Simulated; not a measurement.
Ir II, configuration [Xe] 4f14 5d7 6s1. All-electron calculation, scalar-relativistic Kohn-Sham, B86b exchange with PBE correlation, spin-polarised, spherical densities, point nucleus; open shells are filled with parallel spins first (spin-orbit coupling, left out, can overturn this in heavy ions). Program: a radial shooting solver on a logarithmic mesh with Libxc functionals.

Radial electron density D(r) = 4 pi r^2 rho(r):

```
   r/bohr * D(r) (the largest magnitude, 143, reaches the edge; | marks zero)
  0.00089 |  *
 0.001036 |   *
 0.001216 |    *
 0.001416 |     *
 0.001661 |      *
 0.001934 |        *
 0.002251 |          *
 0.002642 |             *
 0.003076 |                *
 0.003609 |                   *
 0.004202 |                      *
 0.004931 |                          *
  0.00574 |                              *
 0.006682 |                                 *
 0.007842 |                                    *
 0.009129 |                                       *
  0.01071 |                                        *
  0.01247 |                                        *
  0.01464 |                                       *
  0.01704 |                                     *
  0.01984 |                                    *
  0.02328 |                                   *
   0.0271 |                                     *
   0.0318 |                                        *
  0.03702 |                                             *
  0.04344 |                                                   *
  0.05058 |                                                      *
  0.05888 |                                                      *
   0.0691 |                                                  *
  0.08044 |                                             *
  0.09439 |                                          *
   0.1099 |                                           *
    0.129 |                                                *
   0.1501 |                                                  *
   0.1748 |                                               *
   0.2051 |                                      *
   0.2388 |                             *
   0.2802 |                          *
   0.3262 |                             *
   0.3828 |                               *
   0.4456 |                              *
   0.5188 |                       *
   0.6088 |                *
   0.7087 |           *
   0.8317 |        *
   0.9682 |      *
    1.136 |     *
    1.323 |    *
     1.54 |  *
    1.807 | *
    2.104 |*
    2.469 |*
    2.874 *
    3.373 *
    3.926 *
    4.571 *
    5.364 *
    6.245 *
    7.328 *
```

D(r) has 4 maxima, at r = 0.0117, 0.0539, 0.149, 0.392 bohr, and minima at 0.0225, 0.0967, 0.278 bohr, inside which lie 1.89, 11.06, 30.02 electrons.

Timing: the run behind this took 0.37 s of wall time on one thread (processor not recorded).
